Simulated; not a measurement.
A nudged elastic band was laid between two geometries of ClH3Sn + H2O (8 atoms, charge 0, multiplicity 1).

Theory: RKS revPBE-D4/def2-SVP.

```yaml
movable_images: 5
climbing_image: yes
spring: 5.0 eV/Å²
optimiser: quadratic models (default)
start_path: through a guess of the saddle point
force_threshold: 0.05 eV/Å
iteration_limit: 60
end_points: relaxed
```

Initial state:

```xyz
8
Properties=species:S:1:pos:R:3
Sn 0.000 -0.328 -0.017
H 0.116 -0.758 1.648
H 1.468 -0.122 -0.886
Cl -1.287 1.717 -0.187
H -1.051 -1.444 -0.834
O 1.458 1.917 1.294
H 1.157 1.894 2.222
H 0.732 2.416 0.859
```

Final state:

```xyz
8
Properties=species:S:1:pos:R:3
Sn 0.289 0.231 -0.835
H -0.082 0.949 3.882
H 1.408 0.397 -2.143
Cl -1.456 1.801 -1.252
H -0.394 -1.315 -0.529
O 1.156 0.728 0.914
H 1.475 1.652 0.889
H 0.198 0.849 3.173
```

Q: Which bonds break or form, and what moves?

A: Bonds broken: Sn1–H2, O6–H8. Bonds formed: Sn1–O6, H2–H8. ClH3Sn + H2O becomes ClH3OSn + H2.

Q: Give the energies along the band, and the barrier.

A: The run converged. The highest image is number 3 of 0 to 6, 30.7 kcal/mol above the first end and 25.4 kcal/mol above the last; the last end lies 5.3 kcal/mol above the first. A vibrational analysis at the climbing image gives one clearly imaginary mode, 1152i cm⁻¹: a first-order saddle point. The orbitals stay closed-shell, which can raise the energy where a bond breaks towards radicals; this wasn't checked here.

```csv
image,path coordinate (Å),energy (kcal/mol),Sn1–H2 (Å),O6–H8 (Å),Sn1–O6 (Å)
0,0.00,0.0,1.72,0.98,2.98
1,1.96,4.3,1.73,0.98,2.96
2,3.92,7.1,1.73,0.97,2.77
3,5.88,30.7,2.15,1.21,2.20
4,7.86,5.5,3.83,2.49,2.01
5,9.84,5.6,4.39,2.45,2.01
6,11.83,5.3,4.79,2.46,2.01
```

Q: What is the geometry of the highest image?

A: 
```xyz
8
Properties=species:S:1:pos:R:3
Sn 0.049 0.220 -0.116
H 1.083 -0.500 1.622
H 1.394 -0.298 -1.060
Cl -0.690 2.109 -1.428
H -1.372 -0.704 0.156
O 0.336 1.560 1.609
H 0.869 2.368 1.445
H 0.923 0.538 1.871
```

Q: What are the harmonic wavenumbers there?

A: 1152i, 138, 174, 331, 383, 434, 467, 591, 605, 714, 789, 940, 1334, 1655, 1679, 1850, 1902, 3644 cm⁻¹.

Run time: 6.8 min on 1 thread of Arm Neoverse V2 (shared host), peak memory 0.13 GiB.
